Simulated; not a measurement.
Reactions of `C=C(F)C=CF`.

Program: an electronic-structure code. Geometries: PBE0-D4/def2-TZVP. ΔE: electronic, gas phase. CCSD(T)/CBS is the MP2 limit (def2-TZVPP, def2-QZVPP) plus CCSD(T) − MP2 in def2-TZVPP, frozen cores. This one scheme is used for every species. Double bonds are as drawn, so ΔE can hold a change between cis and trans. DFT in def2-TZVPP. For Br outer-core shells are correlated without core-valence functions, which leaves a few kJ/mol of doubt a bond. Scalar relativity is left out up to krypton. One conformer a species, not always the lowest.

```tsv
reaction	ωB97X-V (kcal/mol)	MP2/CBS(def2) (kcal/mol)	HF/CBS(def2) (kcal/mol)	CCSD(T)/CBS(def2) (kcal/mol)
`C=C(F)/C=C/F` + HBr → `F/C=C/Br` + `C=CF`	14.3	14.6	14.8	14.5
`C=C(F)/C=C/F` + H₂S → `C=C(F)S` + `C=CF`	9.7	9.8	11.2	10.1
`C=C(F)/C=C/F` + CH₃OH → `CO/C=C/F` + `C=CF`	13.5	16.8	14.3	15.3
`C=C(F)/C=C/F` + `[SiH3]Cl` → `C=C(F)[SiH2]Cl` + `C=CF`	-0.2	-0.4	0.5	-0.8
```

Largest T1 diagnostic: 0.012, for `C=C(F)/C=C/F`.

Wall times of runs on species here: PBE0-D4/def2-TZVP vibrational analysis (8 runs), 2.9 s to 2 min each. They ran on 2 to 4 threads of various AMD EPYC and Arm Neoverse processors (where recorded). Some shared hosts; development build.
